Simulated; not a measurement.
Problem. The thorium ion Th30+, 60 electrons, occupied as [Kr] 4d10 4f14. Calculated with a radial shooting solver on a logarithmic mesh with Libxc functionals: scalar-relativistic Kohn-Sham, PBE, spin-unpolarised, spherical densities, point nucleus. Some entries of the table are withheld. Estimate them.

| orbital | occ. | eigenvalue (eV) | <1/r> (bohr^-1) |
|---|---|---|---|
| 1s | 2 | (1) | 118.3 |
| 2s | 2 | (2) | 27.86 |
| 2p | 6 | -17931.19 | 23.50 |
| 3s | 2 | -5949.455 | (3) |
| 3p | 6 | -5017.026 | 9.064 |
| 3d | 10 | -4186.360 | 8.434 |
| 4s | 2 | -2092.640 | 4.520 |
| 4p | 6 | -1784.228 | 4.011 |
| 4d | 10 | -1466.627 | 3.649 |
| 4f | 14 | -1128.423 | 3.338 |

Solution. 
(1) 1s eigenvalue (eV): -110941.0
(2) 2s eigenvalue (eV): -21269.09
(3) 3s <1/r> (bohr^-1): 10.30

Run time: the run behind this needed 0.13 s of wall time on one thread (processor not recorded).
